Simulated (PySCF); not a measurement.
C3H8AlClO, singlet, geometry from GFN2-xTB (such geometries of metal compounds can be far from the true shape).

PySCF was given this input:
```python
from pyscf import gto, scf, dft, solvent

mol = gto.M(
    atom='''
Al   -0.41671183    1.13294748    0.60971342
Cl    1.34808423    1.95012156    1.18356138
H    -1.72524687    1.73931974    1.05934071
O    -0.56998876   -0.18205031   -0.35845497
C    -0.72196858   -1.34623213   -1.12246266
C    -1.29234146   -2.46218788   -0.25178393
C     0.62279566   -1.74658450   -1.72466302
H    -1.43023024   -1.12396114   -1.93367402
H    -0.59945235   -2.68617039    0.55671558
H    -1.45252755   -3.35881157   -0.84430586
H    -2.23886364   -2.14580617    0.18006891
H     1.01696121   -0.92916745   -2.32413562
H     1.32998042   -1.96341382   -0.92699915
H     0.50819707   -2.62594344   -2.35273075
''',
    basis='6-31g',
    verbose=4,
)

mf = dft.RKS(mol)
mf.xc = 'b3lyp'
mf = mf.ddCOSMO()
mf.with_solvent.eps = 46.826
mf.kernel()
mf.analyze()
```

### Question
Give the HOMO energy at the level B3LYP/6-31G, ddCOSMO(dimethylsulfoxide) in PySCF.

### Answer
-7.48 eV

### Question
Predict the dipole moment from B3LYP/6-31G, ddCOSMO(dimethylsulfoxide).

### Answer
3.06 D

### Question
Estimate the nuclear repulsion energy that B3LYP/6-31G, ddCOSMO(dimethylsulfoxide) returns for this input.

### Answer
343.8643 Eh

### Question
Give the HOMO-LUMO gap at the level B3LYP/6-31G, ddCOSMO(dimethylsulfoxide).

### Answer
6.93 eV
